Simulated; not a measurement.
The numbers below are computed, except where a source is named.
Species: Ra34+. Configuration: [Kr] 4d10 4f8. Level of theory: non-relativistic Kohn-Sham, r2SCAN, spin-polarised, spherical densities, point nucleus; open shells are filled with parallel spins first (spin-orbit coupling, left out, can overturn this in heavy ions); meta-GGA in the generalised Kohn-Sham scheme; relativity is left out, which matters for an element this heavy (a radial shooting solver on a logarithmic mesh with Libxc functionals).

Normalised radial functions P(r) = r R(r), r in bohr:

r         4d down  4f down  5s down
0.001247   0.0000   0.0000   0.0950
0.001611   0.0001   0.0000   0.1187
0.002097   0.0002   0.0000   0.1477
0.002709   0.0004   0.0000   0.1802
0.003528   0.0009   0.0000   0.2169
0.004557   0.0018   0.0000   0.2530
0.005934   0.0038   0.0000   0.2858
0.007665   0.0078   0.0001   0.3053
0.009981   0.0161   0.0003   0.3007
0.01289    0.0319   0.0007   0.2577
0.01679    0.0629   0.0019   0.1588
0.02186    0.1201   0.0048  -0.0021
0.02824    0.2156   0.0118  -0.2027
0.03677    0.3730   0.0286  -0.4021
0.0475     0.5912   0.0646  -0.4955
0.06185    0.8622   0.1413  -0.3782
0.07989    1.0901   0.2821  -0.0180
0.104      1.1302   0.5287   0.4639
0.1344     0.7991   0.8795   0.6974
0.175      0.0047   1.3122   0.3574
0.226     -0.9932   1.6771  -0.4283
0.2943    -1.7597   1.8170  -0.9712
0.3802    -1.8333   1.6057  -0.5216
0.495     -1.2749   1.0950   0.7064
0.6446    -0.5740   0.5374   1.5091
0.8327    -0.1607   0.1789   1.2409
1.084     -0.0226   0.0329   0.5050
1.401     -0.0015   0.0031   0.1017
1.824     0.0000   0.0001   0.0079

4d down: eigenvalue -1665.0 eV, 1 radial node at r = 0.175 bohr, <r> = 0.364 bohr, 90 % of the charge inside 0.533 bohr. 4f down: eigenvalue -1369.0 eV, 0 radial nodes, <r> = 0.342 bohr, 90 % of the charge inside 0.517 bohr. 5s down (empty): eigenvalue -1049.3 eV, 4 radial nodes at r = 0.0218, 0.0807, 0.198, 0.428 bohr, <r> = 0.676 bohr, 90 % of the charge inside 0.936 bohr.

Run time: the run behind this took 0.11 s of wall time on one thread (processor not recorded).
